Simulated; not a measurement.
Abstraction of Cl: SiCl4 + CHClI → SiCl3 + CHCl2I

Species: SiCl4 `Cl[Si](Cl)(Cl)Cl`, singlet; CHClI `Cl[CH]I`, doublet; SiCl3 `Cl[Si](Cl)Cl`, doublet; CHCl2I (dichloroiodomethane) `ClC(Cl)I`, singlet. A radical takes Cl: the energy is the difference in strength between the Si–Cl bond broken and the C–Cl bond made.

Shapes, held fixed at every level: PBE0-D4/def2-TZVP. Programs: an electronic-structure code. The zero-point and thermal change to 298 K, harmonic and unscaled (PBE0-D4/def2-TZVP), is +3.9 kJ/mol.

Q: Estimate ΔH(298 K) of this reaction.

A: The highest level, CCSD(T)/def2-TZVPP, gives ΔH(298 K) = +150.6 kJ/mol; the levels span +147.9 to +180.8. The column of differences is taken from that level and isn't an error. No measured value is set beside it here. Spin contamination: CHClI (⟨S²⟩ up to 0.78). Open shells run unrestricted. For atoms past krypton def2 sets carry core potentials with scalar relativity. Outer-core shells of I are correlated, in sets that cover them unevenly. Core time is wall time times threads, on shared x86 and Arm servers, and rough.

```
               level                    kind  ΔH(298 K) (kJ/mol)  less CCSD(T)/def2-TZVPP core time (sum over the molecules)
         HF/def2-SVP            Hartree–Fock              +180.8                    +30.2                                  –
r2SCAN-D4/def2-TZVPP                meta-GGA              +152.8                     +2.2                               40 s
 BHLYP-D4/def2-TZVPP           global hybrid              +162.7                    +12.1                               28 s
  wB97X-V/def2-TZVPP  range-separated hybrid              +156.0                     +5.4                               62 s
   B2PLYP/def2-TZVPP           double hybrid              +147.9                     -2.7                               40 s
    CCSD(T)/def2-SVP   coupled cluster or CI              +149.6                     -1.0                               20 s
  CCSD(T)/def2-TZVPP   coupled cluster or CI              +150.6                      0.0                            6.1 min
```

Timing: 28 timed runs behind this (inputs of 4 to 5 atoms) needed 1.7 to 97 s of wall time each (median 5.5 s), on 2 threads (processor not recorded). For example: CCSD(T)/def2-SVP single point (4 runs), 1.7 to 3.7 s each; BHLYP-D4/def2-TZVPP single point (4 runs), 2.9 to 4.3 s each; r2SCAN-D4/def2-TZVPP single point (4 runs), 4 to 6.5 s each; wB97X-V/def2-TZVPP single point (4 runs), 6.5 to 9 s each; CCSD(T)/def2-TZVPP single point (4 runs), 27 to 65 s each; PBE0-D4/def2-TZVP vibrational analysis (4 runs), 50 to 97 s each. Each time covers all that its run computed. The program was a development build.
